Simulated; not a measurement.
The americium ion Am65+, configuration [Ar] 3d10 4s2 (the NIST ground configuration). Method: scalar-relativistic Kohn-Sham, SCAN, spin-polarised, spherical densities, finite nucleus; meta-GGA in the generalised Kohn-Sham scheme; Fermi nuclear charge, rms radius 5.9048 fm; computed with a radial shooting solver on a logarithmic mesh with Libxc functionals.

Unscreened Slater integrals over Kohn-Sham orbitals (eV). They are taken over the spin-up orbitals.

\begin{tabular}{lr}
integral & value \\ \hline
F0(4s,4s) & 89.531 \\
F0(4s,3d) & 111.39 \\
G2(4s,3d) & 11.235 \\
F0(4s,3p) & 109.46 \\
G1(4s,3p) & 11.578 \\
F0(4s,3s) & 110.02 \\
G0(4s,3s) & 8.8444 \\
F0(3d,3d) & 191.16 \\
F2(3d,3d) & 98.245 \\
F4(3d,3d) & 63.418 \\
F0(3d,3p) & 179.06 \\
F2(3d,3p) & 86.103 \\
G1(3d,3p) & 93.404 \\
G3(3d,3p) & 62.080 \\
F0(3d,3s) & 181.88 \\
G2(3d,3s) & 76.969 \\
F0(3p,3p) & 172.25 \\
F2(3p,3p) & 85.777 \\
F0(3p,3s) & 174.27 \\
G1(3p,3s) & 113.81 \\
F0(3s,3s) & 176.74 \\
\end{tabular}

The calculation behind this took 0.25 s of wall time on one thread (processor not recorded).
